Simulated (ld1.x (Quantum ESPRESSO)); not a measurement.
Building the TM potential for Np (Z = 93) (PBEsol, fully relativistic).

Np, norm-conserving Troullier–Martins (Kleinman–Bylander form), made with ld1.x (Quantum ESPRESSO) 7.5 (PBEsol, fully relativistic). Core [Xe] 4f14 5d10, reference 5f4 6s2 6p6 6d0 7s0 7p0 (charge +3). Waves: 6s (bound): rc 2.05 bohr; 6p (bound): rc 2.30 bohr; 5f (bound): rc 1.70 bohr; 6d (bound, empty): rc 3.35 bohr. Local part: the d channel. Core correction: none.

Open shells are filled in proportion to 2j + 1 (rel_dist='average').

Poles of the logarithmic derivatives, all-electron (AE) and pseudo (PS). s: poles at -5.3, -0.7, 4.3 (AE) and -5.3, -1.4, 1.4 (PS) Ry. p1/2: poles at -4.0, 0.1 (AE) and -4.0, -0.0, 4.7 (PS) Ry. p3/2: poles at -3.2, 0.7 (AE) and -3.2, 0.3, 4.1 (PS) Ry. d3/2: poles at -1.4, 2.3 (AE) and -1.4, 2.1 (PS) Ry. d5/2: poles at -1.3, 2.5 (AE) and -1.4, 2.1 (PS) Ry. f5/2: poles at -2.0, 0.9 (AE) and -2.0, 1.1 (PS) Ry. f7/2: poles at -1.9, 0.9 (AE) and -1.9, 1.2 (PS) Ry. Test radius 3.66 bohr.

- Cutoffs needed: 100 Ry and 110 Ry (the cutoffs (Ry, on a coarse ladder) from which the occupation-weighted sum of valence levels, in a spherical-Bessel basis at the reference potential, stays within 10 and 1 mRy of its value at 400 Ry)
- Ghost test: no extra level below or beside the all-electron valence levels (s, p1/2, p3/2, f5/2, f7/2, d3/2, d5/2 tested) (spherical-Bessel basis up to 400 Ry, 20 bohr box)
- Largest excitation error: +3770 meV (all-electron minus pseudo) for 5f4 6s2 6p5 6d1 7s2 7p0, out of 7 test configurations

Cost: the calculation behind this took 6.5 s on one thread (processor not recorded).
